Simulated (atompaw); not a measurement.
# Pseudopotential generation for tellurium (Te): PAW (atompaw), LDA (PW92), scalar-relativistic.

```json
{"Element": "tellurium", "Generator": "atompaw 4.2.0.5", "Type": "PAW", "Functional": "LDA (PW92)", "Relativity": "scalar-relativistic", "Frozen core": "[Kr]", "Valence charge": "16", "Reference configuration": "4d10 5s2 5p4", "Partial waves": "5s (bound): rc 1.45 bohr; 5s channel at 2.85 Ry: rc 1.85 bohr; 5p (bound): rc 1.85 bohr; 5p channel at 3.45 Ry: rc 1.85 bohr; 4d (bound): rc 1.85 bohr; 4d channel at -2.45 Ry: rc 1.85 bohr", "Local potential": "troulliermartins scheme with l = 3 at 1 Ry, radius 1.70 bohr", "Core correction": "smooth core density matched at 1.70 bohr", "Augmentation charge": "sinc compensation charge, radius 1.40 bohr; PAW radius 1.85 bohr; waves and projectors: custom polynom2 7 10 vanderbiltortho"}
```

All-electron outer shells of the reference configuration (LDA (PW92), scalar-relativistic, ld1.x):

```csv
shell,level (eV),outermost node (bohr),outermost maximum (bohr)
4s,-163.99,0.38,0.70
4p,-114.20,0.38,0.74
4d,-41.70,0.36,0.81
5s,-15.36,0.91,1.77
5p,-6.11,1.00,2.17
```

**Question.** Does this generation succeed?

**Answer.** No. atompaw 4.2.0.5 stopped with "atompaw: The overlap operator has at least one negative eigenvalue!": the overlap operator built from these waves and projectors is not positive definite.

Cost: the atompaw run behind this lasted 2.3 s of wall time on one thread (processor not recorded).
